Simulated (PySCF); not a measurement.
## A fit for the 17O shielding

GIAO PBE0/pcSseg-1 on GFN2-xTB geometries (PySCF, gas phase, non-relativistic):

| SMILES | IAO charge (e) of O | σ(O) (ppm) |
| --- | --- | --- |
| C=C[SiH2]S[Si](C)(C)C=O | -0.351 | -542.3 |
| C[C@@]1(C=O)CC=C[SiH2]S1 | -0.393 | -269.6 |
| C=C[SiH2]S[C@H](C)C=O | -0.415 | -250.2 |
| C=C1[SiH2]SC(C)(C)C1=O | -0.407 | -258.1 |
| CC[SiH2]SC(C)(C)C=O | -0.412 | -230.7 |
| C=C[SiH2]S[C@@](C)([SiH3])C=O | -0.412 | -313.6 |
| CC1(C)S[SiH2]C=CC1=O | -0.400 | -316.7 |
| C=C[Si@@H]1C[C@](C)(C=O)S1 | -0.415 | -214.0 |

Problem. Fit σ(O) as a line in the IAO charge of O. How well does it hold?

Solution. σ = -2115.0 − 4531.9 x, with x in e; correlation -0.93, rms deviation 35.6 ppm, largest 65.8 ppm at `C=C[SiH2]S[C@@](C)([SiH3])C=O`. A charge says how many electrons sit at the atom, not how easily they circulate, so such a line holds only within like compounds.

Problem. A further member, `C=C[SiH2]SC(C)(C)C=O`, has x = -0.403. What does the line predict, and what does the calculation give?

Solution. The line gives -288.6 ppm; the calculation -265.7 ppm, a difference of 22.9 ppm, within the usual scatter of the fit.

Time and hardware: 9 timed runs behind this (PBE0/pcSseg-1 NMR shielding; inputs of 18 to 23 atoms) took 74 s to 2.6 min of wall time each (median 97 s), on one thread of Arm Neoverse N1 or Intel Xeon at 2.5 GHz. The hosts were shared with other jobs.
